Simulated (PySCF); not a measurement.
Trend along the halogens: MTl molecules

CCSD(T) with double-zeta basis sets in PySCF, for the lowest determinant that a PBE0 search found; no spin–orbit coupling. De refers to high-spin ground-configuration atoms.

```
 M     basis  reference, frozen orbitals  state (unpaired electrons)  Re (Å)  ωe (cm⁻¹)  De (eV)
 F  def2-SVP                      RHF, 5      singlet (closed shell)   2.095        516     4.55
Br  def2-SVP                     RHF, 13      singlet (closed shell)   2.678        196     3.67
 I  def2-SVP                      RHF, 8      singlet (closed shell)   2.883        150     3.23
At  def2-SVP                      RHF, 8      singlet (closed shell)   2.967        126     3.07
```

(1) The row for M = Cl is missing. Estimate Re, ωe and De as the mean of the rows for F and Br, and compare with the calculation.

Correlated steps freeze the inner cores (5 to 13 orbitals); shallow outer-core shells are correlated. Correlated levels converge slowly with the basis: in double zeta they bind strong bonds too weakly, by up to about 1 eV, and carry superposition errors of some tenths. These are scalar-relativistic numbers at best; spin–orbit coupling would shift them, the dissociation energy most. Where the molecule has an RHF reference, its open-shell atoms are computed with UHF.

Results:

(1) The means are 2.386 Å, 356 cm⁻¹ and 4.11 eV. RHF-CCSD(T) in def2-SVP gives TlCl as a singlet (closed shell) with Re = 2.520 Å, ωe = 302 cm⁻¹, De = 3.88 eV, so the estimate is off by -13.3 pm, +18 % and +0.23 eV.
